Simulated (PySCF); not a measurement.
PySCF job for Ga2(mu-F)2(F)4 (F6Ga2), SMILES [Ga]([F])([F])[F].[F][Ga]([F])[F] (of the two monomers; the molecule is their bridged dimer), neutral, multiplicity 1, C-PCM-B3LYP/def2-SVP. Geometry: B3LYP-D3(BJ)/def2-SVP. The isomer is the one that the SMILES or the coordinates give; other isomers of the formula were not compared.

```python
import numpy as np
from pyscf import gto, scf, dft
from pyscf.solvent import pcm

mol = gto.M(
    atom='''
    Ga   -0.00000000    0.00000000    1.47404962
    Ga    0.00000000   -0.00000000   -1.47404962
    F    -1.22458042   -0.00000000   -0.00000000
    F     0.00000000   -1.54806324    2.24889084
    F    -0.00000000    1.54806323    2.24889085
    F     1.22458042    0.00000000    0.00000000
    F     0.00000000   -1.54806323   -2.24889085
    F    -0.00000000    1.54806324   -2.24889084
    ''',
    basis='def2-SVP',
    charge=0,
    spin=0,
    max_memory=1600,
    verbose=3,
)
mf = dft.RKS(mol, xc='b3lyp').density_fit(auxbasis='def2-universal-jkfit')
mf.grids.level = 3
mf.conv_tol = 1e-9
mf.max_cycle = 100
mf.kernel()
res = {}
for name, eps in {'water': 78.355, 'N,N-dimethylformamide': 37.219, 'diethylether': 4.24}.items():
    s = mf.PCM()
    s.with_solvent.method, s.with_solvent.eps, s.with_solvent.lebedev_order = 'C-PCM', eps, 17
    s.kernel(mf.make_rdm1())
    res[name] = (s.e_tot, eps, s.dip_moment(), s.mo_energy, s.converged)
    print(f'{name}: electrostatic solvation free energy {(s.e_tot - mf.e_tot) * 627.509474:.3f} kcal/mol')
```

Output:

```
converged SCF energy = -4448.18975146508

WARN: PCM is an experimental feature. It is still in testing.
Features and APIs may be changed in the future.

converged SCF energy = -4448.20576423649
Dipole moment(X, Y, Z, Debye):  0.00000,  0.00000, -0.00000
water: electrostatic solvation free energy -10.048 kcal/mol

WARN: PCM is an experimental feature. It is still in testing.
Features and APIs may be changed in the future.

converged SCF energy = -4448.20551893145
Dipole moment(X, Y, Z, Debye):  0.00000,  0.00000, -0.00000
N,N-dimethylformamide: electrostatic solvation free energy -9.894 kcal/mol

WARN: PCM is an experimental feature. It is still in testing.
Features and APIs may be changed in the future.

converged SCF energy = -4448.2019440969
Dipole moment(X, Y, Z, Debye):  0.00000,  0.00000, -0.00000
diethylether: electrostatic solvation free energy -7.651 kcal/mol
```

The run converged.
